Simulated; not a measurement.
The numbers below are computed, except where a source is named.
Question: Species: At I. Configuration: [Hg] 6p5 (the NIST ground configuration). Level of theory: Dirac Kohn-Sham, LDA (Slater exchange, Perdew-Wang correlation), spin-unpolarised, spherical densities, finite nucleus; open shells fill j = l - 1/2 first; Fermi nuclear charge, rms radius 5.5391 fm (a radial shooting solver on a logarithmic mesh with Libxc functionals).

Spin-orbit splittings of the eigenvalues, e(l+1/2) - e(l-1/2), with zeta = 2 splitting/(2l+1) and mean radii in bohr:

| shell | occ. | splitting (eV) | zeta (eV) | <r> j=l-1/2 | <r> j=l+1/2 |
|---|---|---|---|---|---|
| 2p | 6 | 2597 | 1731 | 0.05198 | 0.06127 |
| 3p | 6 | 585.3 | 390.2 | 0.1560 | 0.1729 |
| 3d | 10 | 123.2 | 49.28 | 0.1498 | 0.1549 |
| 4p | 6 | 146.4 | 97.62 | 0.3634 | 0.3986 |
| 4d | 10 | 27.31 | 10.93 | 0.4002 | 0.4113 |
| 4f | 14 | ? | ? | 0.4150 | 0.4209 |
| 5p | 6 | 30.07 | 20.05 | 0.8340 | 0.9206 |
| 5d | 10 | 3.935 | 1.574 | 1.104 | 1.141 |
| 6p | 5 | 2.995 | 1.996 | 2.375 | 2.764 |

Estimate the 4f splitting.

Answer: 6.499 eV (zeta = 1.857 eV).

Time and hardware: the calculation behind this needed 0.18 s of wall time on one thread (processor not recorded).
